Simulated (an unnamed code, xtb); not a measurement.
One start relaxed at several levels (xtb for GFN2-xTB, else the unnamed code in def2-TZVP; the unnamed code runs restricted): S2Si3, start arrangement: zigzag chain, atoms in the order Si-S-S-Si-Si.

```xyz
5

Si    -1.1181    -2.7296    -2.2581
S     -0.6038    -0.7407    -1.7020
S      0.0224    -0.3121     0.2865
Si     0.5367     1.6769     0.8427
Si     1.1628     2.1054     2.8310
```
Charge 0, spin multiplicity 1.

Bonds are judged by distance (1.2 times the sum of covalent radii, 1.32 for bridging hydrogen, 1.5 where pieces are held stiffly; atoms across a flat four-ring of two O, N, S or halogen bridges, and doubly bridged s-block atoms, are not joined).

```json
[
 {"level": "GFN2-xTB", "first stationary point": "minimum", "lowering from it (kcal/mol)": "0.0", "final structure": "planar, 5 bonds (2 S with 2 neighbours, 1 Si with 1 neighbour, 1 Si with 2 neighbours, 1 Si with 3 neighbours)", "point group": "Cs", "Si–Si bonds (Å)": "2.181", "S–Si bonds (Å)": "2.118 to 2.329", "lowest mode (cm⁻¹)": "69", "rough cost (core-s, shared machine)": "-"},
 {"level": "PBE-D3(BJ)", "first stationary point": "minimum", "lowering from it (kcal/mol)": "0.0", "final structure": "?", "point group": "Cs", "Si–Si bonds (Å)": "?", "S–Si bonds (Å)": "?", "lowest mode (cm⁻¹)": "79", "rough cost (core-s, shared machine)": "200"}
]
```

Task: Estimate the withheld PBE-D3(BJ) entries.

Result: 
- PBE-D3(BJ), final structure: planar, 6 bonds (1 S with 2 neighbours, 1 S with 3 neighbours, 2 Si with 2 neighbours, 1 Si with 3 neighbours)
- PBE-D3(BJ), Si–Si bonds (Å): 2.185
- PBE-D3(BJ), S–Si bonds (Å): 2.100 to 2.403

The multiplicity was held at 1; other spin states were not compared, and one may lie lower.
GFN2-xTB: Another start of this set ends 4.40 kcal/mol lower at this level (three-dimensional, 5 bonds (1 S with 1 neighbour, 1 S with 2 neighbours, 2 Si with 2 neighbours, 1 Si with 3 neighbours); C1).
PBE-D3(BJ): Another start of this set ends 30.6 kcal/mol lower at this level (three-dimensional, each S bonded to all three Si; C2v).
